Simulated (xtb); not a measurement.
xtb was given this input:
```
$ xtb mol.xyz --gfn 2 --chrg 1 --ohess --json

# file mol.xyz
14

C     -0.39725636    -1.28515272     0.57940966
C      0.09548258     0.13341939     0.36938894
C     -0.99337004     1.06988112    -0.11711552
N      1.19105752     0.10155536    -0.67598328
H     -0.84469694    -1.68443903    -0.32777214
H      0.40505652    -1.94411756     0.90202263
H     -1.15853618    -1.29523998     1.35356128
H      0.54487941     0.51899422     1.28845147
H     -0.61198119     2.07383791    -0.28632852
H     -1.77502768     1.14029938     0.63322578
H     -1.44860097     0.70137169    -1.03339990
H      0.80054989    -0.25809640    -1.55779652
H      1.95847618    -0.51671124    -0.38424334
H      1.56334124     1.04432681    -0.84593620
```

Task: What does this run give for the total energy at the end of the optimisation, harmonic frequencies (imaginary ones negative), zero-point energy, HOMO-LUMO gap?

Result: 
- total energy at the end of the optimisation = -14.0125 Eh
- harmonic frequencies (imaginary ones negative) = 174, 214, 240, 355, 361, 445, 821, 889, 901, 951, 956, 979, 1116, 1176, 1195, 1278, 1311, 1363, 1415, 1426, 1431, 1433, 1464, 1475, 1477, 1489, 2981, 3051, 3052, 3053, 3057, 3081, 3085, 3229, 3250, 3254 cm⁻¹
- zero-point energy = 82.1 kcal/mol
- HOMO-LUMO gap = 9.63 eV
